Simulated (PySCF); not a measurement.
Ranking problems on computed properties.

All species are isolated and taken at one optimised geometry, non-relativistic unless stated. Electronic properties by PySCF.

The conformers computed, where there is a choice (atom-mapped SMILES and torsion angles):
- `[CH3:1][SiH:2]([CH3:3])[O:4][SiH:5]([PH2:6])[PH2:7]`: C1–Si2–O4–Si5 171°, Si2–O4–Si5–P6 57°, H–P6–Si5–O4 178°, H–P6–Si5–O4 85°, H–P7–Si5–O4 -21°, H–P7–Si5–O4 72°
- `[CH3:1][C:2]1=[C:3]([CH:4]=[O:5])[O:6][C:7]1([F:8])[F:9]`: C2–C3–C4–O5 0°
- `[O:1]=[C:2]([CH2:3][CH2:4][F:5])[CH2:6][CH:7]([Cl:8])[Cl:9]`: O1–C2–C3–C4 107°, C2–C3–C4–F5 69°, O1–C2–C6–C7 24°, C2–C6–C7–Cl8 -167°
- `[F:1][C:2]([F:3])([F:4])[C:5]1=[CH:6][P:7]1[c:8]1[cH:9][cH:10][cH:11][o:12]1`: F1–C2–C5–C6 -1°, C6–P7–C8–C9 -162°
- `[CH2:1]=[C:2]([CH2:3][CH3:4])[C:5](=[CH2:6])[CH2:7][CH2:8][F:9]`: C1–C2–C3–C4 -114°, C1–C2–C5–C6 -139°, C2–C5–C7–C8 63°, C5–C7–C8–F9 -178°
- `[O:1]=[C:2]([SiH3:3])[SiH2:4][C@@H:5]([SiH3:6])[S:7][SiH3:8]`: O1–C2–Si4–C5 -27°, C2–Si4–C5–Si6 172°, Si4–C5–S7–Si8 115°
- `[O:1]=[CH:2][NH:3][C@@H:4]1[CH:5]=[CH:6][C@@H:7]1[CH:8]([F:9])[F:10]`: O1–C2–N3–C4 0°, C2–N3–C4–C5 -148°, C6–C7–C8–F9 -40°
- `[CH3:1][CH:2]([CH3:3])[O:4][CH:5]1[c:6]2[cH:7][cH:8][cH:9][cH:10][c:11]21`: C1–C2–O4–C5 86°, C2–O4–C5–C6 -40°
- `[CH3:1][C:2](=[O:3])[C@H:4]([CH3:5])[F:6]`: C1–C2–C4–C5 114°
- `[CH3:1][Si:2]1([S:3][SiH3:4])[CH2:5][SiH2:6][CH2:7]1`: C1–Si2–S3–Si4 -63°

The conformers of `O[C@@H]1CCc2ccccc2C1` and `C#C[C@@H]1C(=O)CCC[C@H]1C=C` aren't listed.

(1) Rank by HOMO energy, highest first (PBE0/pcSseg-1 at GFN2-xTB geometries).
A. `CC1=C(C=O)OC1(F)F`
B. `FC(F)(F)C1=CP1C1=CC=CO1`
C. `O=C(CCF)CC(Cl)Cl`
D. `C[SiH](C)O[SiH](P)P`
E. `O[C@@H]1CCc2ccccc2C1`

(2) Give the two extremes of that set in hartree.

(3) Rank by dipole moment, highest first (PBE0/pcSseg-1 at GFN2-xTB geometries).
A. `C=C(CC)C(=C)CCF`
B. `O=CN[C@H]1[C@@H](C(F)F)C=C1`
C. `O=C([SiH3])[SiH2][C@@H]([SiH3])S[SiH3]`
D. `CC1=C(C=O)OC1(F)F`
E. `FC(F)(F)C1=CP1c1ccco1`
F. `O=C(CCF)CC(Cl)Cl`

(4) By how much do the two ends of that ranking differ?

(5) Rank by HOMO–LUMO gap, lowest first (PBE0/pcSseg-1 at GFN2-xTB geometries).
A. `C#C[C@@H]1C(=O)CCC[C@H]1C=C`
B. `FC1(F)OC(=C1C)C=O`
C. `FC(F)(F)C1=CP1C1=CC=CO1`
D. `O=CN[C@@H]1C=C[C@@H]1C(F)F`
E. `CC(C)OC1c2ccccc21`
F. `CC(=O)[C@H](C)F`

(6) By how much do the two ends of that ranking differ?

(7) Rank by smallest rotational constant, highest first (GFN2-xTB).
A. `O=C([SiH3])[SiH2][C@@H]([SiH3])S[SiH3]`
B. `[SiH3]S[Si]1(C[SiH2]C1)C`
C. `CC(=O)[C@H](C)F`
D. `O=CN[C@@H]1C=C[C@@H]1C(F)F`
E. `CC1=C(C=O)OC1(F)F`
F. `C[SiH](C)O[SiH](P)P`
G. `O=C(CCF)CC(Cl)Cl`

(8) By how much do the two ends of that ranking differ?

## Answers

(1) B (-6.85 eV), E (-7.01 eV), D (-7.31 eV), A (-7.52 eV), C (-7.82 eV).

(2) `O=C(CCF)CC(Cl)Cl`: -0.287 Eh; `FC(F)(F)C1=CP1c1ccco1`: -0.252 Eh.

(3) F (3.45 D), E (2.96 D), B (2.21 D), A (1.99 D), D (1.30 D), C (1.05 D).

(4) By 2.40 D, between `O=C(CCF)CC(Cl)Cl` and `O=C([SiH3])[SiH2][C@@H]([SiH3])S[SiH3]`.

(5) B (4.70 eV), C (5.59 eV), A (6.38 eV), E (6.54 eV), F (6.78 eV), D (7.15 eV).

(6) By 2.45 eV, between `O=CN[C@@H]1C=C[C@@H]1C(F)F` and `CC1=C(C=O)OC1(F)F`.

(7) C (2.210 GHz), E (0.981 GHz), D (0.789 GHz), B (0.664 GHz), F (0.574 GHz), G (0.508 GHz), A (0.402 GHz).

(8) By 1.808 GHz, between `CC(=O)[C@H](C)F` and `O=C([SiH3])[SiH2][C@@H]([SiH3])S[SiH3]`.

Run times: 12 timed runs behind this (PBE0/pcSseg-1 NMR shielding; inputs of 13 to 23 atoms) took 14 s to 2.4 min of wall time each (median 1.7 min), on one thread of various Arm Neoverse and Intel Xeon processors (where recorded). Some hosts were shared, so the times are rough.
